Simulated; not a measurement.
Computed with an electronic-structure code on PBE0-D4/def2-TZVP structures; ΔE is electronic, products minus reactants. CCSD(T)/CBS adds triple-zeta CCSD(T) − MP2 to the extrapolated MP2 energy (def2 sets, frozen cores). DFT in def2-TZVPP. Each species was taken in one conformer, which may not be the lowest.

Consider the redistribution: `CO[Si](C)(O)Cl` + `N[Si](N)(N)F` → `CO[Si](C)(N)O` + `N[Si](N)(F)Cl`.

```csv
species,PBE-D4 energy (Eh)
`CO[Si](C)(O)Cl`,-980.25349
`N[Si](N)(N)F`,-557.07653
`CO[Si](C)(N)O`,-576.11595
`N[Si](N)(F)Cl`,-961.21237
```

Work out ΔE.

ΔE = (-576.11595) + (-961.21237) − (-980.25349) − (-557.07653) = 0.00170 Eh = +4.5 kJ/mol. CCSD(T)/CBS gives +4.5 kJ/mol.

Largest T1 diagnostic among the species: 0.011.

Wall-clock times of runs on species here: PBE0-D4/def2-TZVP vibrational analysis (2 runs), 78 s to 3.6 min each. They ran on 4 threads of Arm Neoverse N1 or Intel Xeon Platinum 8581C. Shared hosts; development build.
